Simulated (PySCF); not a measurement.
C₂H₆Cl₄Si₂, SMILES Cl[SiH](Cl)CC[SiH](Cl)Cl, singlet (CAM-B3LYP/def2-SVP optimised geometry):

```
14

Si    -2.401    -2.089     2.960
Cl    -4.453    -2.131     2.788
Cl    -1.678    -4.024     2.988
C     -1.678    -1.194     1.493
C     -0.143    -1.163     1.473
Si     0.589    -0.283     0.000
Cl    -0.058     1.678     0.000
Cl    -0.061    -1.199    -1.730
H     -2.056    -1.463     4.254
H     -2.089    -0.170     1.494
H     -2.067    -1.678     0.582
H      0.258    -0.667     2.375
H      0.265    -2.189     1.480
H      2.067    -0.283     0.000
```

Method: CAM-B3LYP/def2-TZVP (PySCF).

Problem. What are the frontier orbital energies and the dipole moment?

Solution. HOMO-2 -10.72 eV, HOMO-1 -10.60 eV, HOMO -9.85 eV, LUMO 1.17 eV, LUMO+1 1.20 eV; dipole moment 1.83 D.

On the same geometry PBE/def2-TZVP (PySCF) gives HOMO-2 -7.95 eV, HOMO-1 -7.83 eV, HOMO -7.23 eV, LUMO -0.86 eV, LUMO+1 -0.81 eV; dipole moment 1.62 D.

Meta-Löwdin charges at CAM-B3LYP/def2-TZVP: Si1 0.89, Cl2 -0.29, Cl3 -0.30, C4 -0.45, C5 -0.45, Si6 0.89, Cl7 -0.30, Cl8 -0.30, H9 -0.10, H10 0.13, H11 0.13, H12 0.12, H13 0.13, H14 -0.10.
